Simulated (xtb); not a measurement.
H₄Cl₂Ga₂, singlet, at a GFN2-xTB geometry (such geometries of metal compounds can be far from the true shape). Base run: GFN2-xTB in xtb.

Input for xtb:
```
$ xtb mol.xyz --gfn 2 --chrg 0 --uhf 0 --json

# file mol.xyz
8

Ga     1.62823657    -0.00036329    -0.00619101
Ga    -1.62823657     0.00036329     0.00619101
Cl     0.00032830     1.60113949    -0.00761274
H      2.36593194     0.00596088     1.35574437
H      2.35555095    -0.00701433    -1.37369677
Cl    -0.00032830    -1.60113949     0.00761274
H     -2.35555095     0.00701433     1.37369677
H     -2.36593194    -0.00596088    -1.35574437
```

Each row names what was changed in the base input (with any setting that the change needs).

| change | ΔE vs base (eV) | SCF cycles |
|---|---|---|
| base | 0.00 | 12 |
| charge = 2; multiplicity = 1 | 33.54 | 11 |
| charge = 0; multiplicity = 3 | 7.22 | 14 |
| charge = 1; multiplicity = 4 | 22.30 | 21 |
| charge = 0; multiplicity = 5 | 15.38 | 20 |
| charge = 1; multiplicity = 2 | 14.37 | 11 |

All states are at the same geometry, so the differences are vertical. In GFN-xTB differences between charges lack an empirical shift and aren't ionisation energies, and spin states lack spin polarisation.
